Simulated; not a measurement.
Values are calculated unless marked as measured or tabulated.
Species: the rubidium ion Rb2+. Configuration: [Ar] 3d10 4s2 4p5 (the NIST ground configuration). Level of theory: Dirac Kohn-Sham, BLYP, spin-unpolarised, spherical densities, finite nucleus; open shells fill j = l - 1/2 first; Fermi nuclear charge, rms radius 4.2036 fm (a radial shooting solver on a logarithmic mesh with Libxc functionals).

Spin-orbit splittings of the eigenvalues, e(l+1/2) - e(l-1/2), with zeta = 2 splitting/(2l+1) and mean radii in bohr:

| shell | occ. | splitting (eV) | zeta (eV) | <r> j=l-1/2 | <r> j=l+1/2 |
|---|---|---|---|---|---|
| 2p | 6 | 60.83 | 40.55 | 0.1522 | 0.1563 |
| 3p | 6 | 9.146 | 6.098 | 0.5116 | 0.5221 |
| 3d | 10 | 1.554 | 0.6216 | 0.5227 | 0.5265 |
| 4p | 5 | 0.9881 | 0.6587 | 1.619 | 1.651 |

Timing: the calculation behind this took 0.09 s (wall time) on one thread (processor not recorded).
